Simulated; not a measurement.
The numbers below are computed, except where a source is named.
Correlation energies from several functionals, in hartree. Species: Re+ [Xe] 4f14 5d5 6s1; Pb4+ [Xe] 4f14 5d10; Cs [Xe] 6s1; Rg [Rn] 5f14 6d10 7s1; Cs [Xe] 6s1. Level of theory: non-relativistic Kohn-Sham, LDA (Slater exchange, Perdew-Wang correlation), spin-polarised, spherical densities, point nucleus (a radial shooting solver on a logarithmic mesh with Libxc functionals). Every spin shell is full or empty, so the densities are truly spherical. Functionals are evaluated on that one density, not self-consistently.

| functional | Re+ | Pb4+ | Cs | Rg | Cs |
|---|---|---|---|---|---|
| PW92 | -7.6094 | -8.3676 | -5.2582 | -12.087 | -5.2582 |
| VWN5 | -7.6417 | -8.4017 | -5.2805 | -12.133 | -5.2805 |
| PZ | -7.6088 | -8.3748 | -5.2588 | -12.103 | -5.2588 |
| PBE | -4.4445 | -4.9258 | -2.9546 | -7.3482 | -2.9546 |
| PBEsol | -4.9831 | -5.5049 | -3.3406 | -8.1624 | -3.3406 |
| LYP | -3.9434 | -4.3245 | -2.7812 | -6.1987 | -2.7812 |
| P86 | -4.9932 | -5.5243 | -3.3554 | -8.2103 | -3.3554 |
| PW91 | -4.7746 | -5.2861 | -3.1900 | -7.8476 | -3.1900 |
| AM05 | -7.1661 | -7.8950 | -4.9042 | -11.469 | -4.9042 |
| TPSS | -4.4368 | -4.9234 | -2.9548 | -7.3415 | -2.9548 |
| revTPSS | -4.4738 | -4.9601 | -2.9905 | -7.3920 | -2.9905 |
| SCAN | -4.4958 | -4.9297 | -2.9549 | -7.4040 | -2.9549 |
| r2SCAN | -4.5121 | -4.9440 | -2.9740 | -7.4024 | -2.9740 |

Timing: 5 timed runs behind this took 0.53 to 0.75 s of wall time each (median 0.6 s), on one thread (processor not recorded).
